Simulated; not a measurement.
A set of 12 reactions (group exchange), with CCSD(T)/CBS values in kJ/mol:

```
                                                                                 reaction      ΔE
      `CC(C)[O][Zr]([OH])([OH])[Cl]` + `C=CBr` → `[OH][Zr]([OH])([Cl])[Br]` + `C=COC(C)C`   -27.2
                               `[CH3][GaH][O]CO` + `O=CCO` → `[CH3][GaH][CH]=O` + `OCOCO`   153.8
                           `CC[SiH](O)P` + `Cl[SiH]1CO1` → `C[Si]1(Cl)CO1` + `C[SiH](O)P`   -70.5
                          `N[SiH](O)C=S` + `O=C[O][SnH3]` → `N[SiH](O)[SnH3]` + `O=COC=S`    90.3
                                          `CC[Se]C=N` + `C=CCCC` → `C=CCCCC` + `C[Se]C=N`    10.5
                          `C[CH2][Sn][Cl]` + `[SiH3]BCl` → `C[SiH2]BCl` + `[CH3][Sn][Cl]`   -52.8
                                `C=N[SiH](C)Cl` + `O=COC=S` → `C[SiH](Cl)OC=S` + `C=NC=O`   -37.0
                    `[SiH3]C(Cl)Cl` + `[CH3][SbH][OH]` → `[OH][SbH][CH2][SiH3]` + `ClCCl`   -15.6
`[OH][Sn]([OH])([OH])[Br]` + `Cc1ccc[nH]1` → `[CH3][Sn]([OH])([OH])[OH]` + `Brc1ccc[nH]1`   128.5
                              `Cl[CH](Cl)[InH2]` + `CCC=O` → `O=[CH][InH2]` + `CCC(Cl)Cl`    29.0
                                       `CCNCC` + `[NH2][MgH]` → `C[CH2][Mg][NH2]` + `CCN`   -33.4
                           `FC(F)(F)[TeH]` + `N[SiH](O)O` → `N[Si](O)(O)[TeH]` + `FC(F)F`  -130.8
```

Calculated with an electronic-structure code (gas phase, PBE0-D4/def2-TZVP geometries, no zero-point term in ΔE). CCSD(T)/CBS adds triple-zeta CCSD(T) − MP2 to the extrapolated MP2 energy (def2 sets, frozen cores). This one scheme is used for every species. DFT in def2-TZVPP. def2 core potentials past Kr. For Br, Ga, In, Mg, Sb, Se, Sn, Te, Zr outer-core shells are correlated without core-valence functions, which leaves a few kJ/mol of doubt a bond. Scalar relativity is left out up to krypton. Each species was taken in one conformer, which may not be the lowest. Close contacts that the SMILES don't draw, and that count in the energies: O···Ga 2.20 Å in `[CH3][GaH][O]CO`.

(1) Give the mean, mean absolute and largest difference (level minus CCSD(T)/CBS, kJ/mol) for: PBE-D4, r2SCAN-D4, PBE0-D4, ωB97X-V, ωB97M-V, B2PLYP, PBE, r2SCAN, HF/def2-TZVPP, CCSD(T)/def2-TZVPP, SCS-MP2/def2-QZVPP, HF/CBS(def2), MP2/CBS(def2), CCSD/CBS(def2). (An estimate is asked.)

The largest T1 diagnostic in the set is 0.018, for `O=COC=S` (customary mark 0.02).

CCSD(T)/CBS is a level of theory with its own doubt, and the functionals carry their triple-zeta basis error, so these figures describe this set and don't rank the functionals.

Results:

(1) Computed: 
| level | mean | mean absolute | largest |
| --- | --- | --- | --- |
| PBE-D4 | -3.4 | 5.9 | -30.9 |
| r2SCAN-D4 | -1.9 | 5.4 | -18.0 |
| PBE0-D4 | -3.3 | 5.4 | -25.3 |
| ωB97X-V | -0.5 | 4.0 | 14.1 |
| ωB97M-V | -1.3 | 3.8 | 8.7 |
| B2PLYP | -0.9 | 2.3 | -10.1 |
| PBE | -3.6 | 6.5 | -33.0 |
| r2SCAN | -1.9 | 5.4 | -18.4 |
| HF/def2-TZVPP | 1.2 | 6.4 | 25.4 |
| CCSD(T)/def2-TZVPP | -0.4 | 2.8 | -7.3 |
| SCS-MP2/def2-QZVPP | 0.7 | 2.0 | 5.4 |
| HF/CBS(def2) | 1.6 | 6.8 | 27.3 |
| MP2/CBS(def2) | -0.8 | 3.0 | -9.1 |
| CCSD/CBS(def2) | 0.0 | 1.0 | 3.5 |

Wall times of runs on species here (5 to 18 atoms): PBE-D4/def2-TZVPP single point (47 runs), 0.65 to 17 s each on 2 to 4 threads, plus one NVIDIA H100 GPU for 3 of the runs; r2SCAN-D4/def2-TZVPP single point (47 runs), 1.4 to 18 s each on 2 to 4 threads, plus one NVIDIA H100 GPU for 3 of the runs; B97M-V/def2-TZVPP single point (38 runs), 2.2 to 46 s each on 2 to 4 threads, plus one NVIDIA H100 GPU for 2 of the runs; MP2/def2-QZVPP single point (42 runs), 5 to 70 s each on 2 to 4 threads, plus one NVIDIA H100 GPU for 4 of the runs; PBE0-D4/def2-TZVP relaxation (47 runs), 3.8 s to 4.2 min each on 2 to 4 threads, plus one NVIDIA H100 GPU for 4 of the runs; PBE0-D4/def2-TZVP vibrational analysis (36 runs), 11 s to 6.7 min each on 2 to 4 threads, plus one NVIDIA H100 GPU for one of the runs. They ran on various AMD EPYC, Arm Neoverse and Intel Xeon processors (where recorded). Some hosts and some GPUs were shared, so the times are rough. The program was a development build.
